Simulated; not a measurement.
Start from `[CH3][Ta]([OH])([F])=[S]` and change one atom or group to get `[CH3][Ta]([OH])([OH])=[S]`.

PBE0-D4/def2-TZVP geometries, multiplicity 1. Each molecule was computed in one conformer, which needn't be the lowest.

Elements past krypton have def2 core potentials.

```json
{"property": "HOMO energy (B3LYP/def2-TZVPP) / eV", "`[CH3][Ta]([OH])([F])=[S]`": "-7.39"}
{"property": "HOMO energy (ωB97M-V/def2-TZVPP) / eV", "`[CH3][Ta]([OH])([F])=[S]`": "-9.75"}
{"property": "ideal-gas entropy at 298 K and 1 bar (rigid rotor, harmonic PBE0-D4/def2-TZVP) / J/(mol·K)", "`[CH3][Ta]([OH])([F])=[S]`": "376"}
{"property": "size of the dipole moment (ωB97M-V/def2-TZVPP) / D", "`[CH3][Ta]([OH])([F])=[S]`": "2.93"}
{"property": "HOMO–LUMO gap (ωB97M-V/def2-TZVPP) / eV", "`[CH3][Ta]([OH])([F])=[S]`": "10.25"}
{"property": "HOMO–LUMO gap (B3LYP/def2-TZVPP) / eV", "`[CH3][Ta]([OH])([F])=[S]`": "5.56"}
```

**Question.** What does the change do to each property? (Best estimate.)

**Answer.** The program gave:
```
                                                                                  property  `[CH3][Ta]([OH])([OH])=[S]`  shift
                                                       HOMO energy (B3LYP/def2-TZVPP) / eV                        -7.18   0.21
                                                     HOMO energy (ωB97M-V/def2-TZVPP) / eV                        -9.55   0.20
ideal-gas entropy at 298 K and 1 bar (rigid rotor, harmonic PBE0-D4/def2-TZVP) / J/(mol·K)                          384      8
                                        size of the dipole moment (ωB97M-V/def2-TZVPP) / D                         2.03  -0.90
                                                   HOMO–LUMO gap (ωB97M-V/def2-TZVPP) / eV                        10.48   0.23
                                                     HOMO–LUMO gap (B3LYP/def2-TZVPP) / eV                         5.81   0.25
```

With PBE0 the HOMO rises by 0.21 eV and the LUMO rises by 0.46 eV, so the gap widens by about 0.25 eV. PBE moves the HOMO by 0.19 eV and ωB97M-V by 0.20 eV. The zero-point energy changes by 28.8 kJ/mol with +3 modes. Dipoles are sizes alone; their direction can turn.

B3LYP here is the variant with VWN-RPA as its local correlation; programs differ in this.

Wall times of runs on species here (9 to 10 atoms): PBE0-D4/def2-TZVPP single point (2 runs), 4 to 6.5 s each; B97M-V/def2-TZVPP single point (2 runs), 14 to 17 s each; wB97M-V/def2-TZVPP single point (2 runs), 17 to 23 s each; PBE0-D4/def2-TZVP relaxation (2 runs), 28 to 43 s each; PBE0-D4/def2-TZVP vibrational analysis (2 runs), 2.9 to 16 min each. They ran on 2 to 4 threads (processor not recorded). The program was a development build.
